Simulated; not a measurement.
Reactions of `[CH3][GeH]([CH3])[CH3]`.

Isolated molecules relaxed with PBE0-D4/def2-TZVP; ΔE leaves out vibrations. CCSD(T)/CBS is the MP2 limit (def2-TZVPP, def2-QZVPP) plus CCSD(T) − MP2 in def2-TZVPP, frozen cores. This one scheme is used for every species. Open shells (•) are unrestricted, without spin–orbit coupling. Elements past krypton have def2 core potentials. For Br, Ga, Ge, Hf, Mg outer-core shells are correlated without core-valence functions, which leaves a few kJ/mol of doubt a bond. Scalar relativity is left out up to krypton. Each species was taken in one conformer, which may not be the lowest.

| reaction | CCSD/CBS(def2) (kcal/mol) | CCSD(T)/CBS(def2) (kcal/mol) |
| --- | --- | --- |
| `[CH3][GeH]([CH3])[CH3]` + `COB(N)O` → `COB(N)OC` + `[CH3][GeH2][CH3]` | 21.1 | 21.4 |
| `[CH3][GeH]([CH3])[CH3]` + `[NH2][GaH2]` → `[CH3][GeH2][CH3]` + `[CH3][GaH][NH2]` | -1.3 | -1.2 |
| `[CH3][GeH]([CH3])[CH3]` + `[F][GeH]([Cl])[Br]` → `[CH3][Ge]([CH3])([CH3])[Br]` + `[F][GeH2][Cl]` | -7.2 | -7.1 |
| `[CH3][GeH]([CH3])[CH3]` + `O[Si](F)(Cl)Cl` → `[CH3][GeH]([CH3])[Cl]` + `C[Si](O)(F)Cl` | -5.6 | -5.3 |
| `[CH3][GeH]([CH3])[CH3]` + `C[CH2][Mg][OH]` → `C[CH2][Mg][O]C` + `[CH3][GeH2][CH3]` | 21.4 | 21.8 |
| `[CH3][GeH]([CH3])[CH3]` + `[OH]`• → `[CH2][GeH]([CH3])[CH3]`• + H₂O | -15.9 | -16.5 |
| `[CH3][GeH]([CH3])[CH3]` + `C#[C][Hf]([Cl])([Cl])[Cl]` → `C#[C][GeH]([CH3])[CH3]` + `[CH3][Hf]([Cl])([Cl])[Cl]` | 6.0 | 6.6 |
| `[CH3][GeH]([CH3])[CH3]` + `C#[C][GeH2][Cl]` → `C#[C][GeH]([CH3])[CH3]` + `[CH3][GeH2][Cl]` | -4.4 | -4.4 |
| `[CH3][GeH]([CH3])[CH3]` + `BC(C)(C)C` → `[BH2][GeH]([CH3])[CH3]` + `CC(C)(C)C` | 6.7 | 6.9 |
| `[CH3][GeH]([CH3])[CH3]` + `[OH][Al]([OH])[O][SiH3]` → `[CH3][GeH]([CH3])[SiH3]` + `C[O][Al]([OH])[OH]` | 45.4 | 44.8 |

Largest T1 diagnostic: 0.014, for `[NH2][GaH2]`.

Wall-clock times of runs on species here (2 to 17 atoms): PBE0-D4/def2-TZVPP single point (28 runs), 0.2 to 23 s each on 2 to 8 threads, plus one NVIDIA H100 GPU for 5 of the runs; PBE0-D4/def2-TZVP vibrational analysis (23 runs), 0.8 s to 4.4 min each on 2 to 8 threads, plus one NVIDIA H100 GPU for 2 of the runs. They ran on various AMD EPYC, Arm Neoverse and Intel Xeon processors (where recorded). Some hosts and some GPUs were shared, and the program was a development build.
